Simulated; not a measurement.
Basis sets compared for Mn(S2CMe)3 (C₆H₉MnS₆). The state is a quintet with charge 0. Geometry PBE-D4/def2-SVP. The program on 8 threads of Arm Neoverse V2 on a shared host; times are rough, and most runs start from earlier orbitals.

```csv
atom,x (Å),y (Å),z (Å)
Mn1,-0.0641,0.0023,-0.0751
S2,0.4394,2.4410,-0.8260
C3,1.8784,1.6932,-1.3017
C4,3.0107,2.4881,-1.8923
S5,2.0942,0.0049,-1.0655
H6,3.6227,1.8733,-2.5811
H7,2.6299,3.3855,-2.4162
H8,3.6765,2.8340,-1.0720
S9,-2.3714,0.1910,0.5141
C10,-2.6330,-0.3218,-1.0911
C11,-4.0152,-0.4675,-1.6473
S12,-1.2542,-0.6241,-2.0493
H13,-4.0576,-1.2919,-2.3863
H14,-4.7529,-0.6398,-0.8397
H15,-4.2978,0.4688,-2.1758
S16,0.7478,0.3035,2.1368
C17,0.6926,-1.4079,2.2904
C18,1.0613,-2.0242,3.6121
S19,0.1884,-2.3624,0.9913
H20,1.4225,-3.0610,3.4736
H21,1.8239,-1.4203,4.1419
H22,0.1581,-2.0646,4.2589
```

At PBE0-D4/def2-SVP, PBE0-D4/def2-TZVP the charge 0 quintet is spin-contaminated (final ⟨S²⟩ up to 6.19, 6.00 for a pure state). The order of the spin states hangs on the level: the triplet lies 0.31 eV below the quintet at PBE-D4/def2-TZVP, but 0.49 eV above it at PBE0-D4/def2-TZVP.

Binding counts from free atoms (Mn sextet, S triplet, C triplet, H doublet) in the same basis, without a counterpoise term.

| level | functions | energy (Eh) | HOMO (eV) | LUMO (eV) | binding per atom (eV) | wall time |
| --- | --- | --- | --- | --- | --- | --- |
| PBE-D4/def2-SVP | 268 | -3771.7812 | -4.12 | -3.71 | 4.23 | 7 s |
| PBE0-D4/def2-SVP | 268 | -3771.9945 | -5.74 | -3.57 | 4.08 | 12 s |

(1) Estimate the rows for PBE-D4/def2-TZVP (with forces), PBE0-D4/def2-TZVP (with forces).

Results:

(1) 
```csv
level,functions,energy (Eh),HOMO (eV),LUMO (eV),binding per atom (eV),wall time
PBE-D4/def2-TZVP (with forces),507,-3773.0200,-4.21,-3.77,–,18 s
PBE0-D4/def2-TZVP (with forces),507,-3773.2175,-5.74,-3.53,4.05,74 s
```
